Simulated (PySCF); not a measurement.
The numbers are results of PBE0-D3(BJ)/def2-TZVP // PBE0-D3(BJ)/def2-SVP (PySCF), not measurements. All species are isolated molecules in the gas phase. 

Reference species: [Ga(H)3(CO)] (neutral, multiplicity 1).

```json
{
 "S1 oscillator strength": "0.000",
 "HOMO–LUMO gap": "6.36 eV"
}
```

Changed species: [Ga(H)3(N(CH3)3)] (adduct with N(CH3)3; the reference has adduct with CO).

What does the change do to the S1 oscillator strength and HOMO–LUMO gap?

the S1 oscillator strength rises by 0.013, to 0.013; the HOMO–LUMO gap increases by 1.47 eV, to 7.83 eV.
